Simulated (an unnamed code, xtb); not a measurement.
Relative energy of two isomers of C5H6Cl2

We compare X, `C/C=C(Cl)/C=C/Cl`, a singlet, with Y, `ClC1=CC[C@H](Cl)C1`, a singlet. Both are isolated molecules in the gas phase, relaxed with B3LYP/def2-SVP; the shapes shown needn't be the lowest conformers.

X (Å):

```yaml
atoms:
  - { symbol: C, position_ang: [-0.1554, 0.1844, -2.8757] }
  - { symbol: C, position_ang: [-0.0623, 0.1397, -1.3862] }
  - { symbol: C, position_ang: [1.0077, 0.4067, -0.6101] }
  - { symbol: C, position_ang: [0.9734, 0.3272, 0.8467] }
  - { symbol: C, position_ang: [1.9994, 0.5793, 1.6737] }
  - { symbol: Cl, position_ang: [2.5443, 0.8782, -1.3370] }
  - { symbol: Cl, position_ang: [1.8623, 0.4582, 3.3993] }
  - { symbol: H, position_ang: [0.7950, 0.4800, -3.3387] }
  - { symbol: H, position_ang: [-0.9371, 0.8954, -3.1964] }
  - { symbol: H, position_ang: [-0.4490, -0.8014, -3.2776] }
  - { symbol: H, position_ang: [-0.9716, -0.1448, -0.8437] }
  - { symbol: H, position_ang: [0.0094, 0.0328, 1.2723] }
  - { symbol: H, position_ang: [2.9893, 0.8771, 1.3265] }
```

Y (Å):

```
atom    x (Å)    y (Å)    z (Å)
   C  -1.0180   1.3365   0.3753
   C  -0.1968   1.5032  -0.6679
   C   0.4882   0.2027  -1.0103
   C  -0.3197  -0.8560  -0.2233
   C  -1.0303  -0.0767   0.9020
  Cl  -1.9640   2.5690   1.1469
  Cl  -1.5545  -1.6371  -1.3154
   H  -0.0120   2.4483  -1.1797
   H   0.5094  -0.0214  -2.0878
   H   1.5406   0.2098  -0.6658
   H   0.2957  -1.6850   0.1455
   H  -0.4597  -0.1399   1.8475
   H  -2.0417  -0.4576   1.1058
```

Quicker runs give these differences E(Y) − E(X): GFN2-xTB −0.881 eV; HF/STO-3G −1.840 eV (at GFN2-xTB geometries); r2SCAN-D4/def2-SVP −0.549 eV (at GFN2-xTB geometries).

Question: Estimate E(Y) − E(X) at the level CCSD(T)/def2-SVP + ΔMP2/def2-TZVPP.

Answer: Calculated at CCSD(T)/def2-SVP + ΔMP2/def2-TZVPP: E(Y) − E(X) = −0.600 eV, so structure Y lies lower.

The same difference at several levels:

| level | geometry | E(Y) − E(X) (eV) | departure from the last row (eV) | job, with rough time for the two |
| --- | --- | --- | --- | --- |
| GFN2-xTB | GFN2-xTB | −0.881 | −0.282 | optimisation |
| HF/STO-3G | GFN2-xTB | −1.840 | −1.240 | single point, 0.4 s |
| r2SCAN-D4/def2-SVP | GFN2-xTB | −0.549 | +0.051 | single point, 4.4 s |
| B3LYP/def2-SVP | B3LYP/def2-SVP | −0.398 | +0.202 | optimisation, 32 s |
| HF/def2-SVP | B3LYP/def2-SVP | −0.581 | +0.018 | part of the CCSD(T) run |
| MP2/def2-SVP | B3LYP/def2-SVP | −0.684 | −0.085 | part of the CCSD(T) run |
| CCSD(T)/def2-SVP | B3LYP/def2-SVP | −0.603 | −0.004 | single point |
| CCSD(T)/def2-SVP + ΔMP2/def2-TZVPP | B3LYP/def2-SVP | −0.600 |  | single point, 68 s |

As drawn, Y has 2 C–C in place of 1 C=C. Structure X has no ring, Y a 5-membered ring.

None of the levels shown reverses the order. The largest departure from CCSD(T)/def2-SVP + ΔMP2/def2-TZVPP is that of HF/STO-3G, 1.240 eV. The last row adds to CCSD(T) the change of the MP2 difference between the two basis sets, here +0.004 eV.

With thermal terms from frequencies at re-optimised GFN2-xTB minima (ideal gas, soft modes damped towards free rotors, one conformer each, 298.15 K, 1 atm): the zero-point term adds +0.095 eV; ΔH is −0.549 and ΔG −0.445 eV.

The correlated steps freeze 15 core orbitals. Mirror images aren't counted in ΔG. Programs: unnamed code, xtb 6.7.1; the last row on 4 threads of Arm Neoverse V1 on a shared host.

Wall-clock times with 13 atoms in the input: unnamed code (10 runs), 0.2 to 24 s each. They ran on 4 threads of Arm Neoverse V1. Each time covers all that its run computed. The machines were shared, so the times are rough. The unnamed code was a development build.
